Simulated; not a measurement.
Polarisabilities and homonuclear dispersion coefficients (atomic units). Calculated with a radial shooting solver on a logarithmic mesh with Libxc functionals: scalar-relativistic Kohn-Sham, exchange-only LDA, spin-polarised, spherical densities, finite nucleus; open shells are filled with parallel spins first (spin-orbit coupling, left out, can overturn this in heavy ions); Fermi nuclear charge, rms radius of each element as measured or else 0.836 A^(1/3) + 0.57 fm. Response by self-consistent Sternheimer equations with the Hartree and adiabatic exchange-only LDA kernel, the relativistic mass of each level held fixed and spin-orbit coupling left out. For heavy and open-shell atoms this level of theory can miss by tens of per cent. "Uncoupled" leaves out the induced potential. Quadrupole and octupole values are given only where no p, d or f shell is open.

species       configuration  alpha1 (bohr^3)  alpha1, uncoupled  alpha2 (bohr^5)  alpha3 (bohr^7)     C6     C8  recommended alpha1
At                 [Hg] 6p5            44.98              74.50                -                -  565.3      -            42 +/- 4
At+                [Hg] 6p4            25.55              41.75                -                -  258.8      -                   -
At2+               [Hg] 6p3            16.42              26.56                -                -  136.9      -                   -
At3+               [Hg] 6p2            11.33              18.88                -                -  79.07      -                   -
At4+               [Hg] 6p1            7.991              13.95                -                -  47.07      -                   -
At5+                   [Hg]            5.682              10.53            11.08            52.67  28.44  323.2                   -
At6+     [Xe] 4f14 5d10 6s1            3.876              6.306            6.526            25.62  16.31  156.2                   -

Recommended values: Schwerdtfeger and Nagle, table of static dipole polarisabilities (2023 update), measured or computed.

Run times: 7 timed runs behind this needed 3.6 to 5.9 s of wall time each (median 4.2 s), on one thread (processor not recorded).
